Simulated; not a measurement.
Computed with an electronic-structure code on PBE0-D4/def2-TZVP structures; ΔE is electronic, products minus reactants. CCSD(T)/CBS adds triple-zeta CCSD(T) − MP2 to the extrapolated MP2 energy (def2 sets, frozen cores). This one scheme is used for every species. Functionals use def2-TZVPP. B3LYP here is the variant with VWN-RPA as its local correlation; programs differ in this. One conformer a species, not always the lowest.

Consider the formal exchange of groups at a B–N bond: `CB(N)N` + `COB(O)Cl` → `CB(N)B(O)Cl` + `CON`.

`CB(N)N`:

Z-matrix (Å, degrees):
```
C
B 1 1.582
H 1 1.093 2 112.5
H 1 1.093 2 112.6 3 121.7
H 1 1.096 2 110.2 3 -119.1
N 2 1.416 1 119.8 3 -151.2
N 2 1.416 1 119.8 3 30.0
H 6 1.004 2 124.4 1 -177.7
H 6 1.003 2 122.1 1 1.4
H 7 1.003 2 122.1 1 -1.4
H 7 1.004 2 124.4 1 177.7
```

`COB(O)Cl`:

```xyz
9

C     0.674    1.187   -0.053
O     0.538   -0.217    0.048
B    -0.652   -0.855    0.029
O    -0.711   -2.202    0.130
Cl   -2.182    0.021   -0.129
H     1.739    1.412   -0.010
H     0.164    1.691    0.771
H     0.264    1.553   -0.997
H     0.166   -2.590    0.212
```

`CB(N)B(O)Cl`:

Z-matrix (Å, degrees):
```
C
B 1 1.570
H 1 1.096 2 110.4
H 1 1.096 2 110.5 3 -115.8
H 1 1.094 2 114.3 3 122.1
N 2 1.392 1 121.1 3 -121.9
B 2 1.714 1 123.5 3 58.1
H 6 1.007 2 122.5 1 -179.9
H 6 1.007 2 123.6 1 -0.0
O 7 1.352 2 120.6 1 178.9
Cl 7 1.788 2 122.1 1 -1.1
H 10 0.963 7 113.9 2 179.9
```

`CON`:

Cartesian coordinates in Å:
```
C -0.323 0.908 -0.347
O 0.424 0.152 0.573
N 0.276 -1.222 0.257
H -1.389 0.661 -0.298
H 0.029 0.754 -1.373
H -0.178 1.953 -0.065
H 1.227 -1.560 0.136
H -0.066 -1.646 1.116
```

Task: Is it downhill or uphill in electronic energy at CCSD(T)/CBS, and by how much? (An estimate is asked.)

Result: The calculation gave: Uphill: ΔE = +446.0 kJ/mol.

Task: What do these levels give: PBE-D4, r2SCAN-D4, ωB97X-V, PBE, r2SCAN, PBE0, B3LYP, HF/def2-TZVPP, MP2/def2-TZVPP, CCSD(T)/def2-TZVPP, HF/CBS(def2), MP2/CBS(def2)? (Estimate.)

Result: Computed: PBE-D4 417.6, r2SCAN-D4 443.6, ωB97X-V 434.3, PBE 417.7, r2SCAN 443.9, PBE0 435.9, B3LYP 439.0, HF/def2-TZVPP 470.8, MP2/def2-TZVPP 461.0, CCSD(T)/def2-TZVPP 442.2, HF/CBS(def2) 472.8, MP2/CBS(def2) 464.8 kJ/mol.

Largest T1 diagnostic among the species: 0.013.

In def2-TZVPP, CCSD(T) changes the Hartree–Fock value by −28.6 kJ/mol (the triples alone add −5.4 kJ/mol) and MP2 changes it by −9.8 kJ/mol. From PBE to PBE0 (25 % exact exchange), in def2-TZVPP and without D4, ΔE moves by +18.3 kJ/mol.

Wall times of runs on species here (8 to 12 atoms): PBE-D4/def2-TZVPP single point (4 runs), 1.7 to 3.1 s each on 2 to 4 threads; PBE0-D4/def2-TZVPP single point (4 runs), 1.9 to 4.3 s each on 2 to 4 threads; r2SCAN-D4/def2-TZVPP single point (4 runs), 2.7 to 5.5 s each on 2 to 4 threads; wB97X-V/def2-TZVPP single point (4 runs), 4.4 to 9.5 s each on 2 to 4 threads; PBE0-D4/def2-TZVP relaxation (4 runs), 11 to 66 s each on 2 to 4 threads, plus one NVIDIA H100 GPU for one of the runs; PBE0-D4/def2-TZVP vibrational analysis (3 runs), 54 s to 3.6 min each on 2 to 4 threads. The processor was AMD EPYC 7R13 (where recorded). Some hosts and some GPUs were shared, and the program was a development build.
